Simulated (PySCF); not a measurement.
## Distorted geometries of Ra(BH4)2

Ra(BH4)2 (singlet). PySCF 2.14.0, RKS B3LYP, Ra CRENBL with ECP78, B def2-SVP, H def2-SVP; non-relativistic Hamiltonian with scalar-relativistic core potentials where named; density fitting; no spin-orbit coupling. Relaxed geometry:

```xyz
11

Ra    0.0000    0.0000    0.0000
B     0.0000    0.0000    2.9060
H     0.0000    0.0000    4.1180
H     1.0105    0.5834    2.4391
H    -1.0105    0.5834    2.4391
H     0.0000   -1.1668    2.4391
B     0.0000    0.0000   -2.9060
H     0.0000    0.0000   -4.1180
H     1.0105   -0.5834   -2.4391
H    -1.0105   -0.5834   -2.4391
H     0.0000    1.1668   -2.4391
```

**Question.** Order these distorted geometries by energy above the relaxed one, lowest first.
A.
```xyz
11

Ra   -0.0344   -0.0230    0.0142
B    -0.0198    0.0512    2.9330
H     0.0323   -0.0223    4.0912
H     1.0224    0.5690    2.4652
H    -1.0044    0.5492    2.4175
H    -0.0203   -1.1436    2.4485
B     0.0284   -0.0325   -2.9120
H    -0.0390   -0.0136   -4.1200
H     1.0048   -0.5854   -2.4949
H    -1.0326   -0.5598   -2.3779
H     0.0626    1.2108   -2.4647
```
B.
```xyz
11

Ra   -0.0071   -0.2091    0.2079
B    -0.1306   -0.0009    2.9427
H     0.0332   -0.0202    4.1391
H     1.0264    0.7342    2.2988
H    -0.9472    0.4690    2.3592
H     0.1724   -1.0627    2.4242
B    -0.0848    0.1361   -2.9363
H    -0.0715   -0.0124   -3.8905
H     0.8839   -0.4036   -2.4350
H    -0.9658   -0.8083   -2.7002
H     0.0912    1.1779   -2.4100
```
C.
```xyz
11

Ra   -0.1222    0.0106    0.2958
B    -0.0013   -0.0182    2.7033
H     0.0423    0.1475    4.2051
H     1.0724    0.5823    2.4347
H    -0.9679    0.4991    2.3557
H    -0.0251   -1.1353    2.4989
B     0.1436    0.0812   -2.8962
H    -0.0435    0.0371   -4.1526
H     1.1142   -0.6995   -2.5335
H    -0.9595   -0.5945   -2.4291
H    -0.2531    1.0898   -2.4821
```

**Answer.** A (0.18 eV), C (2.65 eV), B (2.73 eV).

**Question.** Which forces (eV/Å) act in the one that lies 0.18 eV up?

**Answer.** 
```
Ra   0.11  0.04 -0.04
B    0.71 -1.11 -1.34
H   -0.18  0.14  1.26
H   -0.07  0.17 -0.09
H   -0.55  0.55  0.00
H    0.05  0.26  0.12
B   -1.34  1.31  0.15
H   -0.01 -0.09 -0.04
H    0.80 -0.57  0.44
H    0.53  0.18 -0.33
H   -0.04 -0.87 -0.15
```
Forces carry noise of the integration grid, about 0.01 to 0.03 eV/Å.

No frequency check is given that shows the relaxed geometry to be a minimum.

Timing: 4 timed runs behind this (inputs of 11 atoms) needed 8.8 to 94 s of wall time each, on 2 threads of AMD EPYC 7R43 (Zen 3). The hosts were shared with other jobs, which can slow a run.
